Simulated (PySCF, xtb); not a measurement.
C5H7F, SMILES C(=C(/C=C)C)/F.

GFN2-xTB run with xtb at its own geometry gives an orbital gap of 3.65 eV and a dipole moment of 2.36 D.

Geometry: B3LYP-D3(BJ)/def2-SVP. One conformer was computed; it need not be the lowest.

### Question
What does PBE/def2-TZVP run with PySCF give? (Estimate from the structure and the level; the computed values follow.)

### Answer
gap 3.81 eV (levels -5.57 and -1.76 eV), dipole 1.35 D.
